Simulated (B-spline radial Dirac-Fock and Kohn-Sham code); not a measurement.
The L3-M23M23 Auger spectrum of Th⁺

System: Th⁺, [Rn] 6d1 7s2, inside a Watson sphere of charge -1 and radius 2.4 Å (a model of the Madelung potential; inside it an electron's potential energy is raised by 6.0 eV).

The run's input, task.json:

```json
{"items": [{
  "Z": 90,
  "q": 1,
  "cfg": [[1, 0, 2], [2, 0, 2], [2, 1, 6], [3, 0, 2], [3, 1, 6], [3, 2, 10], [4, 0, 2], [4, 1, 6], [4, 2, 10], [4, 3, 14], [5, 0, 2], [5, 1, 6], [5, 2, 10], [6, 0, 2], [6, 1, 6], [6, 2, 1], [7, 0, 2]],
  "A": 232,
  "rrms": 5.7848,
  "watson": [-1, 2.4],
  "do": ["binding", "quiet", "double"]
}]}
```

Run with: `python xray_run.py task.json out`

Calculated with a radial atomic solver, using Dirac-Fock (average of configuration) total-energy differences with a finite nucleus, the Breit interaction including its frequency dependence, and self-energy and vacuum-polarisation corrections. The two-hole levels come from diagonalising the Coulomb interaction among the jj configurations; intensities are independent-particle Coulomb rates. Kinetic energies are from the vacuum level. The model has no electron correlation. Open outer shells are spectators and are not coupled to the holes.

```
kinetic energy (eV)  J  leading jj holes (weight)  leading LS term (weight)  intensity (%)
             6511.1  0                M2M2 (1.00)                ³P0 (0.65)            0.0
             7306.6  2                M2M3 (1.00)                ¹D2 (0.68)           32.6
             7318.7  1                M2M3 (1.00)                ³P1 (1.00)           14.3
             8078.3  0                M3M3 (1.00)                ¹S0 (0.65)           12.6
             8102.2  2                M3M3 (1.00)                ³P2 (0.68)           40.5
```

The strongest line, by its leading LS label ³P2, lies at 8102.2 eV. The mean weight of the leading component is 1.00 in jj and 0.73 in LS coupling, so jj labels describe these levels better.
